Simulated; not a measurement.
Relaxation of (Cl2Ga-mu-NMe2)2 (C4H12Cl4Ga2N2) with RKS r2SCAN-D4/def2-SVP.

```sh
$ dft run in.yaml --threads 2 --pin off --events-out ev --progress --plain --max-ram 32768MiB --backend cuda --devices 0, --max-vram 18GiB
```

```yaml
crystal:
  periodic: [false, false, false]
  atoms:
    - {symbol: Ga, position_ang: [0.278210, -0.048550, -1.442150]}
    - {symbol: Cl, position_ang: [-0.939040, -1.191600, -2.698800]}
    - {symbol: Cl, position_ang: [1.892580, 1.024200, -2.224690]}
    - {symbol: N, position_ang: [-0.867840, 1.152710, -0.207110]}
    - {symbol: C, position_ang: [-0.432130, 2.552140, -0.166820]}
    - {symbol: C, position_ang: [-2.306190, 1.093170, -0.485130]}
    - {symbol: Ga, position_ang: [-0.284820, 0.043300, 1.441390]}
    - {symbol: Cl, position_ang: [0.927980, 1.183580, 2.705570]}
    - {symbol: Cl, position_ang: [-1.901400, -1.032060, 2.215370]}
    - {symbol: N, position_ang: [0.866640, -1.153330, 0.207240]}
    - {symbol: C, position_ang: [0.439100, -2.555420, 0.167380]}
    - {symbol: C, position_ang: [2.304710, -1.085520, 0.485210]}
    - {symbol: H, position_ang: [-0.969670, 3.097140, 0.619160]}
    - {symbol: H, position_ang: [0.639750, 2.597330, 0.045120]}
    - {symbol: H, position_ang: [-0.620670, 3.039150, -1.131730]}
    - {symbol: H, position_ang: [-2.869750, 1.606430, 0.304180]}
    - {symbol: H, position_ang: [-2.529060, 1.567540, -1.449040]}
    - {symbol: H, position_ang: [-2.629780, 0.049070, -0.524490]}
    - {symbol: H, position_ang: [0.971780, -3.095110, -0.625450]}
    - {symbol: H, position_ang: [0.640240, -3.043630, 1.129010]}
    - {symbol: H, position_ang: [-0.634600, -2.606710, -0.033910]}
    - {symbol: H, position_ang: [2.624810, -0.040160, 0.513430]}
    - {symbol: H, position_ang: [2.529080, -1.548240, 1.454350]}
    - {symbol: H, position_ang: [2.870090, -1.605420, -0.298090]}
basis:
  gaussian: {orbitals: def2-SVP}
hamiltonian: {xc: r2scan, dispersion: d4}
scf: {lower_state_search: "off"}
output: {orbitals: {seedname: orbitals}}
relax: {f_tol: 0.03, max_steps: 70}
```

Run time 29 s (2 threads of AMD EPYC 7R13 on a shared host and a share (18 GiB) of an NVIDIA H100 80GB HBM3), peak host memory 0.96 GiB.

Positions (Å) and forces (eV/Å) at steps 1, 2, 3, 4, 5 of 5:

```xyz
24
step=1 energy=-162137.8543 eV
Ga    0.278   -0.049   -1.442   -0.407    0.077    2.140
Cl   -0.939   -1.192   -2.699   -0.719   -0.677   -0.750
Cl    1.893    1.024   -2.225    0.950    0.631   -0.468
N    -0.868    1.153   -0.207    0.591   -0.792    0.144
C    -0.432    2.552   -0.167    0.240   -0.161    0.053
C    -2.306    1.093   -0.485    0.083   -0.285    0.030
Ga   -0.285    0.043    1.441    0.422   -0.061   -2.135
Cl    0.928    1.184    2.706    0.712    0.670    0.751
Cl   -1.901   -1.032    2.215   -0.953   -0.633    0.461
N     0.867   -1.153    0.207   -0.595    0.782   -0.146
C     0.439   -2.555    0.167   -0.246    0.164   -0.052
C     2.305   -1.086    0.485   -0.090    0.282   -0.025
H    -0.970    3.097    0.619   -0.087    0.135    0.143
H     0.640    2.597    0.045    0.171    0.132    0.030
H    -0.621    3.039   -1.132   -0.027    0.124   -0.173
H    -2.870    1.606    0.304   -0.137    0.095    0.130
H    -2.529    1.568   -1.449   -0.077    0.084   -0.181
H    -2.630    0.049   -0.524   -0.168   -0.126   -0.029
H     0.972   -3.095   -0.625    0.090   -0.136   -0.143
H     0.640   -3.044    1.129    0.029   -0.126    0.176
H    -0.635   -2.607   -0.034   -0.169   -0.131   -0.030
H     2.625   -0.040    0.513    0.168    0.133    0.028
H     2.529   -1.548    1.454    0.077   -0.086    0.182
H     2.870   -1.605   -0.298    0.141   -0.096   -0.136
24
step=2 energy=-162138.1175 eV
Ga    0.274   -0.047   -1.417   -0.116    0.018    0.608
Cl   -0.978   -1.224   -2.715   -0.041   -0.047   -0.096
Cl    1.935    1.056   -2.228    0.073    0.042   -0.077
N    -0.847    1.125   -0.202    0.316   -0.423    0.080
C    -0.395    2.525   -0.158   -0.014    0.122   -0.007
C    -2.290    1.049   -0.480   -0.113    0.043   -0.024
Ga   -0.279    0.043    1.416    0.117   -0.016   -0.608
Cl    0.967    1.216    2.722    0.040    0.047    0.096
Cl   -1.944   -1.064    2.217   -0.074   -0.043    0.077
N     0.846   -1.126    0.202   -0.318    0.419   -0.079
C     0.402   -2.528    0.159    0.013   -0.119    0.007
C     2.289   -1.042    0.481    0.111   -0.043    0.023
H    -0.932    3.077    0.630   -0.021    0.020    0.041
H     0.680    2.580    0.053    0.028   -0.014    0.006
H    -0.585    3.020   -1.124   -0.004    0.017   -0.046
H    -2.862    1.568    0.306   -0.021    0.019    0.039
H    -2.520    1.522   -1.449   -0.006    0.015   -0.048
H    -2.625    0.005   -0.518    0.007   -0.029    0.003
H     0.936   -3.077   -0.633    0.022   -0.020   -0.040
H     0.600   -3.023    1.123    0.004   -0.018    0.048
H    -0.675   -2.589   -0.045   -0.027    0.014   -0.006
H     2.619    0.004    0.511   -0.006    0.031   -0.002
H     2.520   -1.507    1.452    0.006   -0.016    0.047
H     2.862   -1.564   -0.302    0.023   -0.019   -0.041
24
step=3 energy=-162138.1369 eV
Ga    0.268   -0.046   -1.387    0.015   -0.004   -0.067
Cl   -0.973   -1.219   -2.713    0.006    0.005   -0.001
Cl    1.929    1.052   -2.228   -0.006   -0.005   -0.004
N    -0.846    1.123   -0.201    0.079   -0.106    0.020
C    -0.398    2.528   -0.159    0.035    0.114    0.005
C    -2.293    1.053   -0.481   -0.118   -0.005   -0.024
Ga   -0.274    0.042    1.386   -0.014    0.004    0.067
Cl    0.962    1.211    2.721   -0.007   -0.005    0.002
Cl   -1.938   -1.060    2.218    0.006    0.004    0.003
N     0.845   -1.124    0.201   -0.079    0.105   -0.021
C     0.405   -2.531    0.160   -0.035   -0.114   -0.002
C     2.291   -1.046    0.481    0.117    0.006    0.022
H    -0.935    3.079    0.632    0.000   -0.025   -0.003
H     0.678    2.584    0.051   -0.001   -0.003   -0.001
H    -0.590    3.023   -1.126   -0.001   -0.025    0.004
H    -2.863    1.575    0.306    0.025   -0.006    0.001
H    -2.520    1.524   -1.453    0.023   -0.007    0.008
H    -2.629    0.008   -0.517    0.003    0.001    0.001
H     0.942   -3.080   -0.633    0.000    0.025    0.003
H     0.602   -3.025    1.127    0.000    0.024   -0.004
H    -0.672   -2.593   -0.047    0.002    0.003    0.000
H     2.623    0.001    0.512   -0.003   -0.001    0.000
H     2.521   -1.512    1.454   -0.023    0.006   -0.008
H     2.864   -1.568   -0.304   -0.024    0.006   -0.002
24
step=4 energy=-162138.1388 eV
Ga    0.269   -0.047   -1.395    0.003   -0.001   -0.011
Cl   -0.969   -1.217   -2.725    0.004    0.004    0.003
Cl    1.929    1.051   -2.241   -0.005   -0.004    0.001
N    -0.840    1.115   -0.200    0.005   -0.006    0.002
C    -0.393    2.523   -0.157    0.004    0.056    0.000
C    -2.289    1.047   -0.480   -0.054    0.011   -0.012
Ga   -0.275    0.042    1.394   -0.003    0.001    0.011
Cl    0.957    1.209    2.732   -0.004   -0.004   -0.003
Cl   -1.938   -1.058    2.229    0.005    0.003   -0.001
N     0.839   -1.116    0.200   -0.005    0.006   -0.002
C     0.399   -2.526    0.159   -0.004   -0.056    0.001
C     2.287   -1.039    0.480    0.054   -0.011    0.010
H    -0.931    3.071    0.634    0.003   -0.010   -0.005
H     0.684    2.580    0.052    0.000   -0.005    0.000
H    -0.586    3.015   -1.125    0.001   -0.009    0.006
H    -2.856    1.570    0.307    0.010   -0.004   -0.004
H    -2.513    1.517   -1.452    0.008   -0.004    0.007
H    -2.626    0.002   -0.515    0.005   -0.001    0.001
H     0.939   -3.072   -0.634   -0.003    0.010    0.005
H     0.598   -3.016    1.126   -0.001    0.009   -0.006
H    -0.677   -2.589   -0.048    0.001    0.005    0.000
H     2.620    0.007    0.511   -0.005    0.001   -0.001
H     2.514   -1.506    1.453   -0.008    0.004   -0.007
H     2.857   -1.562   -0.306   -0.010    0.004    0.003
24
step=5 energy=-162138.1390 eV
Ga    0.269   -0.047   -1.394    0.000   -0.001    0.002
Cl   -0.969   -1.217   -2.725    0.000    0.000    0.001
Cl    1.928    1.050   -2.241   -0.001    0.000    0.001
N    -0.841    1.117   -0.200    0.000    0.000    0.001
C    -0.394    2.525   -0.157   -0.002    0.010    0.000
C    -2.291    1.048   -0.481   -0.009    0.004   -0.002
Ga   -0.275    0.042    1.393    0.000    0.000   -0.003
Cl    0.957    1.209    2.733    0.000    0.000   -0.001
Cl   -1.937   -1.058    2.230    0.001    0.000   -0.001
N     0.840   -1.117    0.200    0.000    0.000   -0.001
C     0.400   -2.529    0.159    0.002   -0.010    0.001
C     2.290   -1.041    0.480    0.009   -0.004    0.002
H    -0.932    3.073    0.634    0.001   -0.005   -0.001
H     0.683    2.582    0.052    0.000   -0.004    0.000
H    -0.587    3.017   -1.125    0.000   -0.005    0.002
H    -2.858    1.572    0.307    0.005   -0.001   -0.001
H    -2.514    1.519   -1.453    0.004   -0.002    0.002
H    -2.628    0.004   -0.515    0.004   -0.001    0.001
H     0.941   -3.074   -0.633    0.000    0.005    0.001
H     0.598   -3.018    1.127    0.000    0.005   -0.002
H    -0.676   -2.591   -0.049    0.000    0.004    0.000
H     2.622    0.006    0.512   -0.004    0.001   -0.001
H     2.515   -1.507    1.454   -0.004    0.001   -0.002
H     2.859   -1.564   -0.306   -0.005    0.001    0.001
```
